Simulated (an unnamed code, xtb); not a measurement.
One start, two levels: C2H6Si3, drawn as [CH][SiH2][Si@@H]1C=[SiH]1.

```xyz
11

C      0.9136    -1.1975     2.2675
Si    -0.8529     1.2607    -1.6425
C      0.5992     1.7493    -0.6929
Si     0.3073    -0.0919    -0.8362
Si    -0.4910    -0.9494     1.0638
H      1.6579    -1.8928     1.8277
H     -2.0384     1.6170    -2.4358
H      1.2165     2.5509    -0.3029
H      1.2975    -0.7826    -1.6756
H     -1.1351    -2.2413     0.7850
H     -1.4747    -0.0222     1.6420
```
Charge 0, spin multiplicity 1.

With GFN2-xTB in xtb 6.7.1 the first stationary point (minimum) lies 126.2 kcal/mol below the start; it rearranges (lost Si2–Si4, Si4–Si5; formed C1–Si4); point group Cs.

What does PBE0/def2-TZVP, restricted as run in the unnamed code give from the same start?

A different structure: the first stationary point (minimum) lies 102.5 kcal/mol below the start; it rearranges (lost Si4–Si5; formed C1–Si4), SMILES [SiH2]=C[Si@@H]1C=[SiH]1; point group C1.
Distances (Å): C1–Si4 1.829, C1–Si5 1.706, C1–H6 1.088, Si2–C3 1.718, Si2–Si4 2.233, Si2–H7 1.497, C3–Si4 1.842, C3–H8 1.083, Si4–H9 1.490, Si5–H10 1.481, Si5–H11 1.477; angles (°): Si4–C1–Si5 123.7, Si4–C1–H6 118.1, Si5–C1–H6 118.1, C3–Si2–Si4 53.7, C3–Si2–H7 131.5, Si4–Si2–H7 172.7, Si2–C3–Si4 77.6, Si2–C3–H8 146.3, Si4–C3–H8 136.1, C1–Si4–Si2 127.3, C1–Si4–C3 121.8, C1–Si4–H9 108.0, Si2–Si4–C3 48.7, Si2–Si4–H9 118.9 (the first ones only). PBE0: Another start of this set ends 42.2 kcal/mol lower at this level (bonds 3 C–H, 4 C–Si, 3 H–Si, 2 Si–Si; C1). Bonds are judged by distance (1.2 times the sum of covalent radii, 1.32 for bridging hydrogen, 1.5 where pieces are held stiffly; atoms across a flat four-ring of two O, N, S or halogen bridges, and doubly bridged s-block atoms, are not joined).
